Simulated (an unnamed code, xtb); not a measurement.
One start, two levels: [C3H9Ge]+ (intended: bonds 2 C–C, 1 C–Ge, 6 C–H, 3 Ge–H), torsions set: C1-C2-C3-H8 = 90 deg, C1-C2-Ge4-H11 = 60 deg.

```xyz
13

C     -1.4410    -0.1745     0.5062
C     -0.0575    -0.1314     0.1197
C      0.9108    -1.0162     0.7057
Ge     0.5038     1.1595    -1.3023
H     -1.7621    -1.1113     0.9646
H     -1.5501     0.6078     1.2748
H     -2.1125     0.1497    -0.2939
H      1.0481    -1.9647     0.1891
H      1.8681    -0.4858     0.8153
H      0.6373    -1.1911     1.7572
H      0.1711     2.5231    -0.8160
H      1.9707     0.9099    -1.3753
H     -0.1864     0.7254    -2.5454
```
Charge +1, spin multiplicity 1.

With GFN2-xTB in xtb the first stationary point (minimum) lies 0.201 eV below the start; the intended bonds are there; point group C1.

What does PBE0/def2-TZVP, restricted (unnamed code) give from the same start?

The same connectivity: the first stationary point (probably a shallow saddle point (41i cm⁻¹; another run reaches a lower structure with the same bonds); C1) lies 0.303 eV below the start; after following the imaginary mode down by a further 0.002 eV, the intended bonds are there; point group C1.
Distances (Å): C1–C2 1.443, C1–H5 1.092, C1–H6 1.115, C1–H7 1.091, C2–C3 1.442, C2–Ge4 2.011, C3–H8 1.116, C3–H9 1.091, C3–H10 1.092, Ge4–H11 1.532, Ge4–H12 1.526, Ge4–H13 1.524; angles (°): C2–C1–H5 115.1, C2–C1–H6 101.0, C2–C1–H7 114.8, H5–C1–H6 106.1, H5–C1–H7 113.5, H6–C1–H7 104.5, C1–C2–C3 119.8, C1–C2–Ge4 120.8, C3–C2–Ge4 119.4, C2–C3–H8 100.3, C2–C3–H9 115.2, C2–C3–H10 115.1, H8–C3–H9 104.7, H8–C3–H10 105.9 (the first ones only).  Bonds are judged by distance (1.2 times the sum of covalent radii, 1.32 for bridging hydrogen, 1.5 where pieces are held stiffly; atoms across a flat four-ring of two O, N, S or halogen bridges, and doubly bridged s-block atoms, are not joined).
